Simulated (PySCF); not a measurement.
These are B3LYP-D3(BJ)/def2-TZVP // BP86-D3(BJ)/def2-SVP (PySCF) values and carry that method's errors. All species are isolated molecules in the gas phase. One relaxed conformer stands for a flexible species; it need not be the lowest. B3LYP has the VWN-RPA correlation part, as in Gaussian. 

Reference species: [Hf(OH)2(OCH3)2] (neutral, multiplicity 1).

```json
{
  "HOMO": "-7.34 eV",
  "LUMO": "-0.17 eV",
  "mean_distance_from_the_central_atom_to_its_bonded_neighbours": "1.945 Å"
}
```

Changed species: [Hf(OH)3(OCH3)] (1 of 4 OH replaced by OCH3; the reference has 2 of 4 OH replaced by OCH3).

**Question.** What does the change do to the HOMO, LUMO and mean distance from the central atom to its bonded neighbours?

**Answer.** the HOMO falls by 0.22 eV, to -7.56 eV; the LUMO drops by 0.03 eV, to -0.20 eV; the mean distance from the central atom to its bonded neighbours is nearly the same.
